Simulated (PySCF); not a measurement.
Computed properties of In(H)(OH)2(SH2) (H₅InO₂S), SMILES S.[OH][InH][OH] (of its parts, which are bonded in the computed structure), neutral, multiplicity 1

In(H)(OH)2(SH2) (H5InO2S), SMILES S.[InH]([OH])[OH] (of its parts, which are bonded in the computed structure), neutral, multiplicity 1. Geometry: B3LYP-D3(BJ)/def2-SVP. The structure was generated by enumeration; whether it is a known compound was not checked. The def2 effective core potentials stand for the cores of In; spin–orbit coupling is left out. Other conformers were not sampled. All values are computed for the isolated molecule unless a solvent is named; none is compared with measurement here.

**Structure.** The optimised structure has Cs symmetry. All 21 harmonic modes at B3LYP-D3(BJ)/def2-SVP (PySCF) are real, so it is a minimum.

**Vibrations.** The strongest infrared lines (harmonic, unscaled, degenerate partners summed) lie at 486 cm⁻¹ (200 km/mol, H 95 %), 1803 cm⁻¹ (152 km/mol, H 99 %), 790 cm⁻¹ (127 km/mol, H 92 %). The softest mode is at 26 cm⁻¹ and the zero-point energy is 30.8 kcal/mol.

**Electronic structure.** r2SCAN/def2-TZVP (PySCF) places the frontier levels at -6.65 and -1.28 eV, a gap of 5.37 eV, and gives a dipole moment of 2.38 D and a mean polarisability of 67.2 bohr³. PBE/def2-TZVP (PySCF) at the same geometry gives -6.32 and -1.61 eV, so its gap is 0.66 eV narrower. An orbital gap is neither the optical nor the fundamental gap.

**Excitations.** TDA-M06-2X/def2-SVPD (PySCF) has S1 at 6.27 eV (198 nm, f = 0.001, dark); the most intense of the 10 singlets computed lies at 6.94 eV (f = 0.23). T1 (TDA) is at 5.81 eV, 0.46 eV under S1. TDA-PBE/def2-SVPD (PySCF) puts S1 at 4.87 eV. No vertical singlet excitation falls in the visible range (under 3.1 eV).
